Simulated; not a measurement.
Geometry (Å), basis 6-31G*:
```xyz
3

Ge    -0.00565     0.00111     0.44930
F      0.70485     1.19282    -0.79296
F     -0.68477    -1.19675    -0.80455
```

Output of a run of the program:

```
WARN dft: RAYON_NUM_THREADS=1 ignored (pool sized by the plan → 1); use --threads N
Functional definition: HF
integrals: 0.05 GiB planned
560 factors; integrals over basis functions are off by at most 5.3e-4 eV
mean field: 0.19 GiB planned
mean field evaluation 1: about -61878.7285 eV, gradient 9.3e0 eV
mean field evaluation 2: about -61878.7381 eV, gradient 9.3e0 eV
mean field evaluation 4: about -61879.3434 eV, gradient 1.5e0 eV
mean field evaluation 8: about -61879.3746 eV, gradient 1.8e-3 eV
mean field evaluation 16: about -61879.3651 eV, gradient 2.4e-1 eV
mean field evaluation 32: about -61876.7815 eV, gradient 3.7e0 eV
mean field -61879.37462066 eV, -2274.0250739625 hartree, gradient 5.0e-6 eV, S^2 0.766379; 1 other end points of the search recorded, 0 dependent functions left out
determinant -61879.37462066 eV, -2274.0250739625 hartree, with singles and doubles -61891.16117532 eV, -2274.4582218572 hartree
determinant -61876.85456733 eV, -2273.9324637111 hartree, with singles and doubles -61888.89646505 eV, -2274.3749952899 hartree
16 core orbitals not correlated
reference -61879.37462066 eV, -2274.0250739625 hartree; 10, 9 occupied and 39, 40 virtual orbitals, 560 factors
second order -11.50800432 eV of doubles, -0.00000000 eV of singles
coupled cluster: 0.20 GiB planned
cycle   1  -11.78698011 eV  change   -4.3e-4 eV  update   7.8e-4
cycle   2  -11.78693376 eV  change    4.6e-5 eV  update   4.7e-4
cycle   3  -11.78674872 eV  change    1.9e-4 eV  update   2.5e-4
cycle   4  -11.78690705 eV  change   -1.6e-4 eV  update   5.4e-5
cycle   5  -11.78699801 eV  change   -9.1e-5 eV  update   1.8e-5
cycle   6  -11.78700340 eV  change   -5.4e-6 eV  update   5.8e-6
perturbative correction -0.23235039 eV, -0.0085387195 hartree
Total energy: -61891.39397445 eV, -2274.4667770673 hartree
```

Task: Write an input that produces this run.

Result: One answer among several that fit: 
Input:
```yaml
crystal:
  periodic: [false, false, false]
  atoms:
    - {symbol: Ge, position_ang: [-0.00564895, 0.00110658, 0.44929983]}
    - {symbol: F, position_ang: [0.70485134, 1.19282022, -0.79296222]}
    - {symbol: F, position_ang: [-0.68476618, -1.19675475, -0.80454829]}
basis:
  gaussian:
    orbitals: 6-31G*
total_charge: -1
magnetization: {spin_polarized: true, initial_magnetization: 1}
correlation: {method: ccsd_t, electrons: outside_noble_gas}
```
